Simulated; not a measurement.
Reactions of CH$_{2}$ClF$_{3}$GeO (`FC(F)(F)[O][GeH2][Cl]`).

Calculated with an electronic-structure code (gas phase, PBE0-D4/def2-TZVP geometries, no zero-point term in ΔE). CCSD(T)/CBS adds triple-zeta CCSD(T) − MP2 to the extrapolated MP2 energy (def2 sets, frozen cores). This one scheme is used for every species, atoms too. Functionals use def2-TZVPP. B3LYP here is the variant with VWN-RPA as its local correlation; programs differ in this. Open shells (•) are unrestricted, without spin–orbit coupling. Spin–orbit coupling would lower the free atoms: a little for C, Cl, F, O; clearly for Ge. Elements past krypton have def2 core potentials. Bonds to Ge, I are less sure, by a few kJ/mol each and by 10 to 20 or more in all where they break to atoms, as the def2 sets lack core-valence functions. Scalar relativity is left out up to krypton. One conformer a species, not always the lowest.

```csv
reaction,CCSD(T)/CBS(def2) (kcal/mol)
`FC(F)(F)[O][GeH2][Cl]` → C• + Cl• + 3 F• + Ge• + 2 H• + O•,773.1
`FC(F)(F)[O][GeH2][Cl]` + H₂ → `FC(F)(F)[O][GeH3]` + HCl,12.5
`FC(F)(F)[O][GeH2][Cl]` + `CBCF` → `C[BH][GeH2][Cl]` + `FCOC(F)(F)F`,?
`FC(F)(F)[O][GeH2][Cl]` + `CCN` → `[NH2][GeH2][Cl]` + `CCOC(F)(F)F`,2.7
`FC(F)(F)[O][GeH2][Cl]` + HCl → `[Cl][GeH2][Cl]` + `OC(F)(F)F`,-8.4
`FC(F)(F)[O][GeH2][Cl]` + CH₃SH → `C[S][GeH2][Cl]` + `OC(F)(F)F`,-4.6
`FC(F)(F)[O][GeH2][Cl]` + `CC(C)OB(F)S` → `[F][GeH2][O]C(F)(F)F` + `CC(C)OB(S)Cl`,14.3
`FC(F)(F)[O][GeH2][Cl]` + HI → `[Cl][GeH2][I]` + `OC(F)(F)F`,-11.4
`FC(F)(F)[O][GeH2][Cl]` → `F[C](F)F`• + `[O][GeH2][Cl]`•,?
`FC(F)(F)[O][GeH2][Cl]` + `N[Si](F)(F)Cl` → `F[Si](F)(Cl)[NH][GeH2][Cl]` + `OC(F)(F)F`,?
```

(1) Fill in the missing values. (An estimate is asked.)

Largest T1 diagnostic: 0.014, for `F[C](F)F`•.

Results:

(1) The calculation gave: `FC(F)(F)[O][GeH2][Cl]` + `CBCF` → `C[BH][GeH2][Cl]` + `FCOC(F)(F)F`: +22.0 kcal/mol; `FC(F)(F)[O][GeH2][Cl]` → `F[C](F)F`• + `[O][GeH2][Cl]`•: +120.0 kcal/mol; `FC(F)(F)[O][GeH2][Cl]` + `N[Si](F)(F)Cl` → `F[Si](F)(Cl)[NH][GeH2][Cl]` + `OC(F)(F)F`: +2.5 kcal/mol.

Wall-clock times of runs on species here (2 to 15 atoms): PBE0-D4/def2-TZVPP single point (23 runs), 0.05 to 9 s each on 2 to 4 threads, plus one NVIDIA H100 GPU for 5 of the runs; PBE0-D4/def2-TZVP vibrational analysis (16 runs), 0.15 s to 3.1 min each on 2 to 4 threads, plus one NVIDIA H100 GPU for one of the runs. They ran on various AMD EPYC, Arm Neoverse and Intel Xeon processors (where recorded). Some hosts and some GPUs were shared with other jobs. The program was a development build.
